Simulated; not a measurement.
Geometry (Å), basis def2-TZVPD:
```xyz
5

Si    -0.00674    -0.19493     0.00764
Cl     2.30743     0.06673     0.07200
Cl    -2.29751     0.21995    -0.08324
H     -0.07603    -1.02382     1.24471
H      0.00183    -1.12082    -1.16063
```

Output of a run of the program:

```
WARN dft: RAYON_NUM_THREADS=1 ignored (pool sized by the plan → 1); use --threads N
Functional definition: wB97X
integrals: 0.11 GiB planned
964 factors; their error is unknown
integrals: 0.14 GiB planned
252 factors; integrals over basis functions are off by at most 3.7e-5 eV
mean field: 1.16 GiB planned
mean field evaluation 1: about -32958.5185 eV, gradient 9.5e0 eV
mean field evaluation 2: about -32959.0285 eV, gradient 5.9e0 eV
mean field evaluation 4: about -32959.2321 eV, gradient 5.0e-1 eV
mean field evaluation 8: about -32959.2722 eV, gradient 7.8e-2 eV
mean field evaluation 16: about -32959.2724 eV, gradient 7.9e-5 eV
mean field -32959.27235126 eV, -1211.2309183117 hartree, gradient 2.7e-5 eV, S^2 0.753763; 0 other end points of the search recorded, 0 dependent functions left out
reference -32959.27230457 eV, -1211.2309165958 hartree; 26, 25 occupied and 127, 128 virtual orbitals, 964 factors
Total energy: -32959.27230457 eV, -1211.2309165958 hartree
```

Problem. Write an input that produces this run.

Solution. This is not unique; one that fits is 
Input:
```yaml
crystal:
  periodic: [false, false, false]
  atoms:
    - {symbol: Si, position_ang: [-0.00674366, -0.19492723, 0.00764285]}
    - {symbol: Cl, position_ang: [2.30743074, 0.06672930, 0.07200120]}
    - {symbol: Cl, position_ang: [-2.29751271, 0.21995399, -0.08324168]}
    - {symbol: H, position_ang: [-0.07602845, -1.02381537, 1.24471350]}
    - {symbol: H, position_ang: [0.00183316, -1.12081928, -1.16062514]}
basis:
  gaussian:
    orbitals: def2-TZVPD
hamiltonian:
  xc: {name: wB97X}
total_charge: -1
magnetization: {spin_polarized: true, initial_magnetization: 1}
```
